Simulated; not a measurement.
Reactions of AlH6PSi (`[AlH2][SiH2]P`).

Calculated with an electronic-structure code (gas phase, PBE0-D4/def2-TZVP geometries, no zero-point term in ΔE). CBS: MP2 limit from def2 TZ/QZ plus the TZ coupled-cluster correction, frozen cores. This one scheme is used for every species. Functionals use def2-TZVPP. One conformer a species, not always the lowest. Close contacts that the SMILES don't draw, and that count in the energies: O···B 1.68 Å in `BCO`.

| reaction | CCSD(T)/CBS(def2) (kJ/mol) |
| --- | --- |
| `[AlH2][SiH2]P` + `CNC` → `CN(C)P` + `[AlH2][SiH3]` | 38 |
| `[AlH2][SiH2]P` + `[SiH3]N[SiH3]` → `[AlH2][N]([SiH3])[SiH3]` + `[SiH3]P` | -104 |
| `[AlH2][SiH2]P` + HCl → `P[SiH2]Cl` + `[AlH3]` | -85 |
| `[AlH2][SiH2]P` + NH₃ → `N[SiH2][AlH2]` + PH₃ | ? |
| `[AlH2][SiH2]P` + `[NH2][AlH2]` → `[AlH2][NH][AlH2]` + `[SiH3]P` | -94 |
| `[AlH2][SiH2]P` + `C1N[SiH2]1` → `[AlH2][N]1C[SiH2]1` + `[SiH3]P` | -112 |
| `[AlH2][SiH2]P` + `N[SiH2]O[SiH3]` → `[AlH2][NH][SiH2]O[SiH3]` + `[SiH3]P` | ? |
| `[AlH2][SiH2]P` + `BCO` → `BCO[SiH2][AlH2]` + PH₃ | ? |
| `[AlH2][SiH2]P` + `C[SiH2]C` → `C[SiH](C)[AlH2]` + `[SiH3]P` | 15 |

(1) Fill in the missing values. (Best estimate.)

Largest T1 diagnostic: 0.014, for `[AlH2][SiH2]P`.

Answers

(1) The program gave: `[AlH2][SiH2]P` + NH₃ → `N[SiH2][AlH2]` + PH₃: -8.6 kJ/mol; `[AlH2][SiH2]P` + `N[SiH2]O[SiH3]` → `[AlH2][NH][SiH2]O[SiH3]` + `[SiH3]P`: -103.4 kJ/mol; `[AlH2][SiH2]P` + `BCO` → `BCO[SiH2][AlH2]` + PH₃: -46.8 kJ/mol.

Wall times of runs on species here (2 to 13 atoms): PBE0-D4/def2-TZVPP single point (23 runs), 0.2 to 5.5 s each; PBE0-D4/def2-TZVP vibrational analysis (22 runs), 1.5 s to 3.6 min each. They ran on 2 to 4 threads of various AMD EPYC, Arm Neoverse and Intel Xeon processors (where recorded). Some hosts were shared, so the times are rough. The program was a development build.
